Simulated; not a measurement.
Kinetic energies: the exact non-interacting value of the Kohn-Sham orbitals and orbital-free approximations, as 100 (|E| - |E exact|)/|E exact|, negative where the magnitude is too small. Species: Bi [Hg] 6p3; Re+ [Xe] 4f14 5d5 6s1; Tl48+ [Ar] 3d10 4s2 4p3; O4+ [He] 2s2. Calculated with a radial shooting solver on a logarithmic mesh with Libxc functionals: non-relativistic Kohn-Sham, r2SCAN, spin-polarised, spherical densities, point nucleus; meta-GGA in the generalised Kohn-Sham scheme. Every spin shell is full or empty, so the densities are truly spherical. Functionals are evaluated on that one density, not self-consistently.

functional            Bi      Re+    Tl48+      O4+
exact (hartree)  20095.4  15784.5  17321.4  68.2432
Thomas-Fermi       -4.55    -4.74    -4.99   -10.59
von Weizsacker    -65.02   -63.78   -60.79   -10.53
TF + vW/9          -0.66    -0.72    -0.63    -0.65
TF + vW/5          +2.45    +2.50    +2.85    +7.30
LC94               +0.04    -0.01    +0.09    -0.63
Thakkar            -0.77    -0.78    -0.62    -0.44
LKT               +15.71   +16.31   +18.04   +50.82
PG1               +12.25   +12.72   +14.18   +43.62
DePristo-Kress     -0.18    -0.22    -0.10    -1.95
Ernzerhof          -0.46    -0.50    -0.36    +1.32

Cost: 4 timed runs behind this needed 0.14 to 0.44 s of wall time each, on one thread (processor not recorded).
